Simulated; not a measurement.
Born–Oppenheimer molecular dynamics of GeH4Se (6 atoms, charge 0, multiplicity 1). It starts at the highest image of a converged band, a first-order saddle point between two minima.

Computed with an electronic-structure code, RKS PBE-D4/def2-SVP.

* ensemble: NVE (velocity Verlet)
* time step: 0.5 fs
* steps asked: 200
* starting velocities drawn for: 100 K
* seed: 8876

First frame:

```xyz
6
Properties=species:S:1:pos:R:3
Ge 1.121 0.319 0.050
H -0.024 0.057 -1.204
Se -1.347 -0.819 -0.424
H 0.646 1.027 1.376
H 1.621 -1.088 0.560
H -2.017 0.504 -0.359
```

Task: What does the run give?

Result: All steps were run.

| Quantity | Value |
| --- | --- |
| steps done | 200 |
| time covered | 100 fs |
| mean temperature over the second half | 91 K |
| spread of the potential energy over the second half | 2.5 meV per atom |
| mean potential energy of the second half above the start | 0.8 meV per atom |

The conserved energy stayed within 0.019 meV per atom of its start (net change 0.019 meV per atom), so the integration is sound. A run of 0.1 ps of so small a system gives no equilibrium averages. The orbitals stay closed-shell, which can raise the energy where a bond breaks towards radicals; this wasn't checked here.

Task: What happens to the structure?

Result: Between its relaxed ends the band would form Ge1–H2 and break H2–Se3. These pairs go: Ge1–H2 1.72 → 2.49 Å, H2–Se3 1.77 → 1.49 Å. In the last frame they stand as before the step (other bonds may differ from the relaxed reactants and products). It ends as one piece, GeH4Se. Pairs count as bonded within 1.25 times the sum of covalent radii (0.12 Å more for H–H). This is one draw of velocities; another would differ in detail.

Task: How do temperature and energy run in time?

Result: 
```json
{"time (fs)": "0.0", "T (K)": "100", "potential energy less start (eV)": "0.000", "conserved less start (meV/atom)": "0.00"}
{"time (fs)": "8.0", "T (K)": "57", "potential energy less start (eV)": "0.022", "conserved less start (meV/atom)": "0.00"}
{"time (fs)": "16.0", "T (K)": "37", "potential energy less start (eV)": "0.033", "conserved less start (meV/atom)": "0.01"}
{"time (fs)": "24.0", "T (K)": "64", "potential energy less start (eV)": "0.019", "conserved less start (meV/atom)": "0.01"}
{"time (fs)": "32.0", "T (K)": "80", "potential energy less start (eV)": "0.010", "conserved less start (meV/atom)": "0.01"}
{"time (fs)": "40.0", "T (K)": "53", "potential energy less start (eV)": "0.024", "conserved less start (meV/atom)": "0.01"}
{"time (fs)": "48.0", "T (K)": "46", "potential energy less start (eV)": "0.028", "conserved less start (meV/atom)": "0.02"}
{"time (fs)": "56.0", "T (K)": "79", "potential energy less start (eV)": "0.011", "conserved less start (meV/atom)": "0.02"}
{"time (fs)": "64.0", "T (K)": "68", "potential energy less start (eV)": "0.017", "conserved less start (meV/atom)": "0.02"}
{"time (fs)": "72.0", "T (K)": "54", "potential energy less start (eV)": "0.024", "conserved less start (meV/atom)": "0.01"}
{"time (fs)": "80.0", "T (K)": "78", "potential energy less start (eV)": "0.012", "conserved less start (meV/atom)": "0.01"}
{"time (fs)": "88.0", "T (K)": "124", "potential energy less start (eV)": "-0.012", "conserved less start (meV/atom)": "0.01"}
{"time (fs)": "96.0", "T (K)": "147", "potential energy less start (eV)": "-0.024", "conserved less start (meV/atom)": "0.01"}
```

Run time: 2.2 min on 2 threads of Intel(R) Xeon(R) Platinum 8488C (Sapphire Rapids), with other jobs on the host, peak memory 0.14 GiB.
